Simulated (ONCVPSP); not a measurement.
francium ONCV: all-electron and pseudo phase curves

| Property | Result |
| --- | --- |
| Element | francium |
| Generator | ONCVPSP 4.0.1 |
| Type | optimised norm-conserving Vanderbilt (ONCV) |
| Functional | PBE |
| Relativity | scalar-relativistic |
| Frozen core | [Xe] 4f14 5d10 |
| Valence charge | 9 |
| Reference configuration | 6s2 6p6 7s0.5 7p0.5 |
| Partial waves | 6s+7s: rc 2.75 bohr, ncon 4, nbas 8, qcut 4.1 1/bohr, 2 projectors; 6p+7p: rc 3.75 bohr, ncon 4, nbas 9, qcut 3.3 1/bohr, 2 projectors; d scattering state at 0.14 Ha: rc 3.20 bohr, ncon 4, nbas 7, qcut 2.7 1/bohr, 3 projectors, debl 1.9 Ha |
| Local potential | polynomial inside 2.05 bohr (lpopt 2, dvloc0 2 Ha) |
| Core correction | polynomial model core, fcfact 0.7 |

In the d channel the program set the typed energies aside and used 0.050, 1.950, 3.850 Ha.

The phase is arctan(r·R′/R) of the radial function R(r), unwrapped; energies in Ha, scanned from -3 to 5 Ha. A pole is an energy at which the radial function vanishes at the test radius. The pseudo phase is shifted by a multiple of π to meet the all-electron one at the reference energy, and phase errors are pseudo minus all-electron; the curves can meet again beyond the range given. Levels narrower than the energy grid can be missing from the lists of poles. Where the grid stepped over a known ghost or core level, its pole and its step of π were put in at the level’s energy.

| channel | radius (bohr) | reference energy (Ha) | poles, all-electron | poles, pseudo | unbroken range about the reference energy with phases within 0.05 rad | phase error 1 Ha above the reference energy (rad) |
| --- | --- | --- | --- | --- | --- | --- |
| s | 2.80 | -0.09 | -0.90, 2.56 | -0.90, 2.42 | below 3.1 | -0.006 |
| p | 3.82 | -0.04 | -0.41, 1.28, 3.88 | -0.41, 1.19, 2.71 | below 1.5 | -0.011 |
| d | 3.25 | 0.05 | -2.15, 0.68, 3.40 | 0.68, 3.40 | -2.1 to 5.0 | -0.000 |

Phases in the s channel:

```tsv
E (Ha)	all-electron	pseudo
-2.98	1.368	1.368
-2.76	1.354	1.353
-2.54	1.336	1.336
-2.32	1.312	1.312
-2.10	1.280	1.279
-1.88	1.228	1.228
-1.66	1.131	1.131
-1.44	0.852	0.851
-1.22	-0.645	-0.645
-1.00	-1.464	-1.464
-0.78	-1.650	-1.650
-0.56	-1.752	-1.752
-0.34	-1.845	-1.845
-0.12	-1.962	-1.962
0.10	-2.155	-2.155
0.32	-2.562	-2.563
0.54	-3.365	-3.371
0.76	-4.013	-4.020
0.98	-4.302	-4.308
1.20	-4.444	-4.449
1.42	-4.528	-4.534
1.64	-4.584	-4.590
1.86	-4.625	-4.633
2.08	-4.657	-4.667
2.30	-4.684	-4.697
2.52	-4.708	-4.726
2.74	-4.731	-4.756
2.96	-4.753	-4.792
3.18	-4.777	-4.841
3.40	-4.804	-4.927
3.62	-4.836	-5.159
3.84	-4.879	-6.531
4.06	-4.941	-7.511
4.28	-5.047	-7.690
4.50	-5.277	-7.764
4.72	-5.947	-7.809
4.94	-6.998	-7.842
```

The ONCVPSP run behind this took 6.1 s of wall time on one thread (processor not recorded).
